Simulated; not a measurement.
All-electron atom: the plutonium ion Pu4+ in [Rn] 5f4. Method: scalar-relativistic Kohn-Sham, BLYP, spin-polarised, spherical densities, point nucleus; open shells are filled with parallel spins first (spin-orbit coupling, left out, can overturn this in heavy ions); computed with a radial shooting solver on a logarithmic mesh with Libxc functionals.

Local quantities along the radius. ELF = 1/(1 + alpha^2) is the electron localisation function; alpha = (tau - tau_W)/tau_unif compares the Pauli kinetic energy density with that of the uniform gas (summed over spins); r v_xc is r times the local exchange-correlation potential of spin up (hartree bohr). tau is taken from the large components.

| r (bohr) | ELF | alpha | r v_xc |
|---|---|---|---|
| 0.0006209 | 1.000 | 0.01673 | -0.1411 |
| 0.0008415 | 1.000 | 0.01882 | -0.1593 |
| 0.001131 | 1.000 | 0.02169 | -0.1824 |
| 0.001533 | 0.999 | 0.02606 | -0.2128 |
| 0.002078 | 0.999 | 0.03289 | -0.2504 |
| 0.002816 | 0.998 | 0.04423 | -0.2952 |
| 0.003817 | 0.996 | 0.06458 | -0.3456 |
| 0.005132 | 0.989 | 0.1031 | -0.3971 |
| 0.006955 | 0.966 | 0.1886 | -0.4472 |
| 0.009426 | 0.868 | 0.3902 | -0.4880 |
| 0.01277 | 0.588 | 0.8373 | -0.5166 |
| 0.01717 | 0.350 | 1.364 | -0.5435 |
| 0.02328 | 0.414 | 1.189 | -0.6226 |
| 0.03155 | 0.668 | 0.7043 | -0.7708 |
| 0.04275 | 0.736 | 0.5990 | -0.8778 |
| 0.05794 | 0.498 | 1.003 | -0.9014 |
| 0.0779 | 0.364 | 1.321 | -0.9435 |
| 0.1056 | 0.643 | 0.7445 | -1.165 |
| 0.1431 | 0.633 | 0.7617 | -1.230 |
| 0.1939 | 0.308 | 1.500 | -1.154 |
| 0.2607 | 0.616 | 0.7898 | -1.421 |
| 0.3533 | 0.670 | 0.7023 | -1.467 |
| 0.4789 | 0.317 | 1.469 | -1.240 |
| 0.649 | 0.579 | 0.8519 | -1.349 |
| 0.8796 | 0.548 | 0.9074 | -1.343 |
| 1.183 | 0.405 | 1.212 | -1.246 |
| 1.603 | 0.610 | 0.7994 | -1.172 |
| 2.172 | 0.522 | 0.9578 | -0.9014 |
| 2.944 | 0.110 | 2.849 | -0.6147 |
| 3.958 | 0.003 | 19.84 | -0.4220 |
| 5.364 | 0.000 | 438.8 | -0.1640 |

On this mesh the ELF has minima near r = 0.020, 0.078, 0.19, 0.48, 1.2 bohr, which separate the shells, and maxima near 0.037 (0.74), 0.12 (0.71), 0.30 (0.71), 0.76 (0.64), 1.9 (0.62).

Timing: the run behind this took 0.38 s on one thread (processor not recorded).
